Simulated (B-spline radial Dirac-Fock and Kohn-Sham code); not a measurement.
Level of theory: relaxed Dirac-Fock hole states (ΔSCF) with Breit and QED corrections and a finite nucleus; a radial finite-basis atomic code. Correlation energy is missing from these numbers.

Q: Identify the element and charge state from the binding energies below (tabulated ground configuration; the least bound level is included).

| level | binding energy (eV) |
| --- | --- |
| 3p1/2 | 4562.0 |
| 3d3/2 | 3371.8 |
| 4s | 1392.3 |
| 4d5/2 | 806.7 |
| 4f5/2 | 493.6 |
| 4f7/2 | 486.2 |
| 5d | 271.7 |

A: Fr¹³⁺: Z = 87 with 74 electrons, [Xe] 4f14 5d6.

Q: Identify the element and charge state from the binding energies below (tabulated ground configuration; the least bound level is included).

| level | binding energy (eV) |
| --- | --- |
| K | 6963.4 |
| L1 | 1174.4 |
| L2 | 1055.1 |
| L3 | 1044.6 |
| M1 | 400.6 |

A: Mn¹³⁺: Z = 25 with 12 electrons, [Ne] 3s2. The hydrogen-like estimate √(E/Ry) = 22.6 for the K level lies 2.4 below Z; the outermost level, at 400.6 eV, points to the charge.

Q: An atom or ion in its tabulated ground configuration has these computed binding energies (the last is its least bound level). Which is it?

| level | binding energy (eV) |
| --- | --- |
| L1 | 25419.1 |
| L3 | 20362.1 |
| M3 | 6826.6 |
| M5 | 6044.0 |
| N2 | 3420.2 |
| N3 | 3107.1 |
| N5 | 2774.1 |

A: Pu⁴⁸⁺: Z = 94 with 46 electrons, [Kr] 4d10.

Q: Identify the element and charge state from the binding energies below (tabulated ground configuration; the least bound level is included).

| level | binding energy (eV) |
| --- | --- |
| 1s | 115163.8 |
| 2s | 23678.7 |
| 2p3/2 | 19295.1 |
| 3p1/2 | 7502.6 |
| 3p3/2 | 6648.9 |
| 3d3/2 | 6100.7 |
| 4d | 2861.0 |

A: Pa⁵⁰⁺: Z = 91 with 41 electrons, [Kr] 4d5. The hydrogen-like estimate √(E/Ry) = 92.0 for the K level lies 1.0 above Z (screening lowers it, relativity raises it); the outermost level, at 2861.0 eV, points to the charge.

Q: An atom or ion in its tabulated ground configuration has these computed binding energies (the last is its least bound level). Which is it?

| level | binding energy (eV) |
| --- | --- |
| K | 29272.3 |
| L1 | 6888.4 |
| L2,3 | 6659.3 |

A: Ag⁴²⁺: Z = 47 with 5 electrons, [He] 2s2 2p1. The hydrogen-like estimate √(E/Ry) = 46.4 for the K level lies 0.6 below Z (screening lowers it, relativity raises it); the outermost level, at 6659.3 eV, points to the charge.
